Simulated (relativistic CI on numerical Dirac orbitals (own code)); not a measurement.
**Line list: Electric-dipole lines, Mc⁸⁷⁺**

Method of calculation: Dirac-Coulomb-Breit CI, KLI orbitals optimised for each configuration, model QED, unscaled Slater integrals (own radial code, finite nucleus).

Configuration list (outside the closed core [Ne] 3s2): 3p6 3d10, 3p6 3d9 4s, 3p6 3d9 4p, 3p6 3d9 4d, 3p5 3d10 4s, 3p6 3d8 4s2, 3p6 3d9 4f, 3p6 3d8 4s 4p, 3p5 3d10 4p, 3p6 3d8 4s 4d, 3p6 3d9 5s, 3p6 3d8 4p2, 3p5 3d9 4s2, 3p5 3d10 4d, 3p6 3d9 5p, 3p6 3d8 4p 4d. Levels of other configurations are missing.

| λ vac (nm) | Lower | Upper | A (s⁻¹) | log gf | S velocity/length |
| --- | --- | --- | --- | --- | --- |
| 0.17177 | 3p6 3d10 1S_0 [1] | 3p5 3d10 4d 1P°_1 [69] | 9.94e+14 | 0.12 | 0.98 |
| 0.18149 | 3p6 3d10 1S_0 [1] | 3p6 3d9 4f 1P°_1 [59] | 2.82e+15 | 0.62 | 0.97 |
| 0.19458 | 3p6 3d10 1S_0 [1] | 3p6 3d9 4f 1P°_1 [47] | 2.59e+15 | 0.64 | 0.97 |
| 0.22968 | 3p6 3d9 4s 3D_3 [2] | 3p5 3d9 4s2 3D°_3 [136] | 1.41e+14 | -0.11 | 0.96 |
| 0.22986 | 3p6 3d9 4s 1D_2 [3] | 3p5 3d9 4s2 3D°_3 [136] | 1.14e+14 | -0.20 | 0.96 |
| 0.23090 | 3p6 3d9 4s 1D_2 [3] | 3p5 3d9 4s2 1D°_2 [135] | 1.74e+14 | -0.16 | 0.97 |
| 0.23147 | 3p6 3d9 4s 3D_3 [2] | 3p5 3d9 4s2 3F°_4 [134] | 2.14e+14 | 0.19 | 0.97 |
| 0.23181 | 3p6 3d10 1S_0 [1] | 3p5 3d10 4s 1P°_1 [11] | 3.19e+14 | -0.11 | 0.96 |
| 0.25283 | 3p6 3d9 4s 3D_3 [2] | 3p6 3d8 4s 4p 3F°_4 [123] | 6.53e+13 | -0.25 | 0.94 |
| 0.25284 | 3p6 3d9 4s 1D_2 [3] | 3p6 3d8 4s 4p 3G°_3 [124] | 9.31e+13 | -0.20 | 0.95 |
| 0.31621 | 3p6 3d9 4s 3D_2 [7] | 3p5 3d10 4s 3P°_1 [98] | 2.97e+14 | 0.13 | 1.00 |
| 0.31634 | 3p6 3d9 4p 3F°_2 [8] | 3p5 3d10 4p 3D_1 [102] | 2.98e+14 | 0.13 | 1.00 |
| 0.55591 | 3p6 3d9 4p 3F°_4 [12] | 3p6 3d9 5s 3D_3 [72] | 7.24e+13 | 0.37 | 1.00 |
| 0.84532 | 3p6 3d9 4p 3F°_2 [8] | 3p6 3d9 4d 3F_2 [40] | 2.16e+13 | 0.06 | 0.99 |
| 0.84570 | 3p6 3d8 4s 4p 3G°_5 [88] | 3p6 3d8 4s 4d 3H_6 [185] | 5.87e+13 | 0.91 | 1.03 |
| 0.84747 | 3p6 3d9 4p 3P°_2 [4] | 3p6 3d9 4d 3F_3 [21] | 1.87e+13 | 0.15 | 1.02 |
| 0.84825 | 3p6 3d9 4p 3F°_3 [5] | 3p6 3d9 4d 3F_3 [21] | 2.38e+13 | 0.25 | 1.00 |
| 0.84848 | 3p6 3d9 4p 3P°_2 [4] | 3p6 3d9 4d 3D_2 [20] | 3.41e+13 | 0.26 | 1.00 |
| 0.85017 | 3p6 3d9 4p 3D°_1 [9] | 3p6 3d9 4d 3F_2 [40] | 2.11e+13 | 0.06 | 1.01 |
| 0.85167 | 3p5 3d10 4p 3D_2 [17] | 3p5 3d10 4d 3F°_3 [65] | 4.13e+13 | 0.50 | 1.01 |
| 0.85227 | 3p6 3d9 4p 3F°_2 [8] | 3p6 3d9 4d 3G_3 [38] | 4.19e+13 | 0.50 | 1.03 |
| 0.85237 | 3p6 3d9 4p 3P°_2 [4] | 3p6 3d9 4d 3P_1 [18] | 4.96e+13 | 0.21 | 0.98 |
| 0.85295 | 3p6 3d9 4p 3F°_3 [5] | 3p6 3d9 4d 3G_4 [19] | 4.16e+13 | 0.61 | 1.03 |
| 0.85695 | 3p6 3d9 4p 3D°_1 [9] | 3p6 3d9 4d 3D_1 [39] | 3.46e+13 | 0.06 | 1.01 |
| 0.88522 | 3p6 3d8 4s2 3F_4 [77] | 3p6 3d8 4s 4p 3D°_3 [156] | 6.45e+13 | 0.72 | 0.96 |
| 0.88855 | 3p6 3d8 4s2 3F_4 [77] | 3p6 3d8 4s 4p 3F°_4 [155] | 5.27e+13 | 0.75 | 1.00 |
| 0.89310 | 3p6 3d8 4s2 3F_4 [77] | 3p6 3d8 4s 4p 3G°_5 [154] | 5.09e+13 | 0.83 | 1.01 |
| 0.89552 | 3p6 3d9 4s 3D_3 [2] | 3p6 3d9 4p 3D°_3 [14] | 2.11e+13 | 0.25 | 0.99 |
| 0.89666 | 3p6 3d9 4s 3D_1 [6] | 3p6 3d9 4p 3D°_2 [30] | 1.88e+13 | 0.05 | 1.00 |
| 0.89740 | 3p6 3d9 4s 3D_3 [2] | 3p6 3d9 4p 1D°_2 [13] | 1.15e+13 | -0.16 | 0.96 |
| 0.89786 | 3p6 3d9 4s 1D_2 [3] | 3p6 3d9 4p 1P°_1 [15] | 4.51e+13 | 0.21 | 0.97 |
| 0.89800 | 3p6 3d9 4s 3D_2 [7] | 3p6 3d9 4p 3D°_2 [30] | 1.89e+13 | 0.06 | 0.98 |
| 0.89831 | 3p6 3d9 4s 1D_2 [3] | 3p6 3d9 4p 3D°_3 [14] | 1.65e+13 | 0.15 | 1.00 |
| 0.89994 | 3p5 3d10 4s 3P°_2 [10] | 3p5 3d10 4p 3D_3 [52] | 3.60e+13 | 0.49 | 1.00 |
| 0.90014 | 3p6 3d9 4s 3D_1 [6] | 3p6 3d9 4p 3P°_1 [29] | 3.12e+13 | 0.06 | 0.98 |
| 0.90020 | 3p6 3d9 4s 1D_2 [3] | 3p6 3d9 4p 1D°_2 [13] | 3.02e+13 | 0.26 | 0.98 |
| 0.90162 | 3p6 3d9 4s 3D_2 [7] | 3p6 3d9 4p 3F°_3 [28] | 3.71e+13 | 0.50 | 1.01 |
| 0.90198 | 3p6 3d9 4s 3D_3 [2] | 3p6 3d9 4p 3F°_4 [12] | 3.69e+13 | 0.61 | 1.01 |
| 0.99407 | 3p6 3d9 4p 3F°_4 [12] | 3p5 3d10 4p 3D_3 [52] | 1.06e+13 | 0.04 | 0.97 |
| 0.99490 | 3p6 3d9 4p 3F°_3 [5] | 3p5 3d10 4p 3D_2 [17] | 1.02e+13 | -0.12 | 0.96 |
| 0.99655 | 3p6 3d9 4s 3D_3 [2] | 3p5 3d10 4s 3P°_2 [10] | 9.47e+12 | -0.15 | 0.96 |
| 1.8788 | 3p6 3d9 5s 3D_3 [72] | 3p6 3d9 5p 3F°_4 [83] | 1.09e+13 | 0.72 | 1.03 |
| 2.5115 | 3p6 3d9 4p 3D°_3 [14] | 3p6 3d9 4d 3F_4 [26] | 1.77e+12 | 0.18 | 1.03 |
| 2.5205 | 3p6 3d9 4p 3F°_4 [12] | 3p6 3d9 4d 3G_5 [23] | 2.33e+12 | 0.39 | 1.06 |
| 2.5418 | 3p6 3d9 4d 3G_4 [19] | 3p6 3d9 4f 3H°_5 [34] | 1.53e+12 | 0.21 | 1.03 |

Terms are leading LS components. Brackets give the number of a level in order of energy, since labels repeat. The list gives strong lines, with weight on those to low levels, among the lowest 200 of 839 levels, so that lines to higher ones, which can be the strongest, are missing. Levels whose partners in the same complex of configurations lie outside the list can be far off, and so can their lines. Rates are taken at the computed energies, electric ones in the length gauge. A velocity-to-length ratio far from 1 marks an uncertain rate.

At this charge energies of transitions that change n are usually good to better than 1 %, and those within a shell (Δn = 0) to a few per cent.

LS names give the leading component of a level, which can be under half, so a name can repeat, a term be missing and a line seem to break the LS rules.

Time and hardware: the calculation behind this took 0.85 s of wall time on one thread (processor not recorded).
